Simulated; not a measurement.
Kinetic energies: the exact non-interacting value of the Kohn-Sham orbitals and orbital-free approximations, as 100 (|E| - |E exact|)/|E exact|, negative where the magnitude is too small. Species: Os3+ [Xe] 4f14 5d5; N4+ [He] 2s1; C3+ [He] 2s1; Ra [Rn] 7s2. All-electron calculation, non-relativistic Kohn-Sham, PBE, spin-polarised, spherical densities, point nucleus. Program: a radial shooting solver on a logarithmic mesh with Libxc functionals. Every spin shell is full or empty, so the densities are truly spherical. Functionals are evaluated on that one density, not self-consistently.

functional,Os3+,N4+,C3+,Ra
exact (hartree),16288.5,48.2656,34.6755,23093.3
Thomas-Fermi,-4.72,-9.93,-9.94,-4.46
von Weizsacker,-63.95,-5.86,-5.49,-65.72
TF + vW,+31.33,+84.21,+84.56,+29.82
TF + vW/9,-0.72,+0.53,+0.56,-0.65
TF + vW/5,+2.49,+8.90,+8.96,+2.40
LC94,-0.01,+0.34,+0.37,+0.04
APBEK,+0.02,+0.29,+0.32,+0.06
revAPBEK,+0.16,+1.12,+1.15,+0.19
Perdew 92,-0.71,+0.55,+0.58,-0.64
Thakkar,-0.79,+0.54,+0.58,-0.79
Pearson,-0.88,-3.96,-3.95,-0.79
LKT,+16.21,+55.62,+55.87,+15.36
DePristo-Kress,-0.22,-0.11,-0.11,-0.19
Ernzerhof,-0.50,+3.32,+3.34,-0.45

Cost: 4 timed runs behind this took 0.09 to 0.32 s of wall time each, on one thread (processor not recorded).
